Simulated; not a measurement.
Kinetic energies: the exact non-interacting value of the Kohn-Sham orbitals and orbital-free approximations, in hartree. Species: Th4+ [Rn]; Hg [Hg]; Cn [Rn] 5f14 6d10 7s2; Xe [Xe]. All-electron calculation, non-relativistic Kohn-Sham, r2SCAN, spin-polarised, spherical densities, point nucleus; meta-GGA in the generalised Kohn-Sham scheme. Program: a radial shooting solver on a logarithmic mesh with Libxc functionals. Every spin shell is full or empty, so the densities are truly spherical. Functionals are evaluated on that one density, not self-consistently.

functional       Th4+       Hg       Cn       Xe
exact         24356.9  18408.9  40936.9  7232.24
Thomas-Fermi    23279    17560    39247   6857.7
TF + vW         31571    24079    52186   9789.4
TF + vW/9       24200    18284    40685   7183.5
TF + vW/5       24937    18863    41835   7444.1
LC94            24368    18413    40956   7237.0
APBEK           24373    18418    40961   7240.5
Thakkar         24165    18266    40586   7188.9
Pearson         24166    18256    40636   7167.4

Time and hardware: 4 timed runs behind this needed 0.18 to 0.34 s of wall time each, on one thread (processor not recorded).
